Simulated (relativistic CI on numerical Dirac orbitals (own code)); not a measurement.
## One change at a time: Ra68+

Base calculation: Dirac-Coulomb-Breit CI, orbitals from a KLI potential per configuration, a model potential for QED, unscaled Slater integrals.

Configurations in the expansion (outside the closed core [Ne]): 3s²3p⁶3d², 3s²3p⁵3d³, 3s3p⁶3d³, 3s²3p⁶3d4s, 3s²3p⁶3d4p, 3s²3p⁶3d4d, 3s²3p⁵3d²4s, 3s²3p⁶3d4f, 3s²3p⁵3d²4p, 3s²3p⁵3d²4d, 3s²3p⁶4s², 3p⁶3d⁴, 3p⁵3d⁵, 3p⁵3d⁴4s. Double excitations out of closed p, d and f shells are left out; levels of such configurations are missing from the list, as are those of other unlisted configurations, and high levels can miss mixing partners. These lack a partner that the ground configuration has and come out too high: 3s²3p⁵3d²4p, 3s²3p⁵3d²4d.

The lowest level and the first level of each name with at least 55 % of one term (blank where a level has no safe partner in the second run):

```json
{"Level": "3s²3p⁶3d² ³F2", "Base (eV)": "0.000", "Shift (eV)": "0.000"}
{"Level": "3s²3p⁶3d² ³P0", "Base (eV)": "31.276", "Shift (eV)": "-0.004"}
{"Level": "3s²3p⁶3d² ³F3", "Base (eV)": "165.923", "Shift (eV)": "+0.014"}
{"Level": "3s²3p⁶3d² ¹G4", "Base (eV)": "183.402", "Shift (eV)": "+0.013"}
{"Level": "3s²3p⁶3d² ³P1", "Base (eV)": "186.132", "Shift (eV)": "+0.010"}
{"Level": "3s²3p⁶3d² ³F4", "Base (eV)": "341.879", "Shift (eV)": "+0.027"}
{"Level": "3s²3p⁶3d² ¹S0", "Base (eV)": "384.523", "Shift (eV)": "+0.021"}
{"Level": "3s²3p⁵3d³ ³I°7", "Base (eV)": "684.986", "Shift (eV)": "-0.257"}
{"Level": "3s²3p⁵3d³ ³P°1", "Base (eV)": "688.164", "Shift (eV)": "-0.255"}
```

At this charge energies of transitions that change n are usually good to better than 1 %, and those within a shell (Δn = 0) to a few per cent.

One thing was changed in a second run, which moved the levels as shown. Which?
A. one mean potential for all configurations
B. configuration mixing switched off
C. Breit term removed
D. QED terms removed

A. One mean potential for all configurations. One potential for all configurations removes the relaxation of the orbitals, which moves whole configurations and changes the integrals a little.

LS names give the leading component of a level, which can be under half, so a name can repeat, a term be missing and a line seem to break the LS rules.

Of two timed runs behind this, the shorter took 0.99 s of wall time and the longer 1.2 s, on one thread of Intel Xeon Platinum 8375C (Ice Lake). The hosts were shared with other jobs, which can slow a run.
